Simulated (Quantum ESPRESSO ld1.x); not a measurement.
Question: Cf80+, configuration [Ar] (the NIST ground configuration). Calculated with ld1.x of Quantum ESPRESSO 7.5: Dirac Kohn-Sham, LDA (Slater exchange, VWN5 correlation), spin-unpolarised, spherical densities, point nucleus. Some entries of the table are withheld. Estimate them.

| orbital | occ. | eigenvalue (hartree) | r(max) (bohr) |
|---|---|---|---|
| 1s1/2 | 2 | (1) | (2) |
| 2s1/2 | 2 | -1214.49 | (3) |
| 2p1/2 | 2 | -1184.62 | 0.031 |
| 2p3/2 | 4 | -988.179 | 0.040 |
| 3s1/2 | 2 | -476.427 | 0.120 |
| 3p1/2 | 2 | -465.276 | (4) |
| 3p3/2 | 4 | -412.589 | (5) |
| 3d3/2 | 0 | (6) | 0.097 |
| 3d5/2 | 0 | (7) | 0.101 |
| 4s1/2 | 0 | -249.023 | (8) |

Answer: 
(1) 1s1/2 eigenvalue (hartree): -5244.13
(2) 1s1/2 r(max) (bohr): 0.0072
(3) 2s1/2 r(max) (bohr): 0.043
(4) 3p1/2 r(max) (bohr): 0.111
(5) 3p3/2 r(max) (bohr): 0.128
(6) 3d3/2 eigenvalue (hartree): -399.071
(7) 3d5/2 eigenvalue (hartree): -388.096
(8) 4s1/2 r(max) (bohr): 0.242

The run behind this took 0.61 s (wall time) on one thread (processor not recorded).
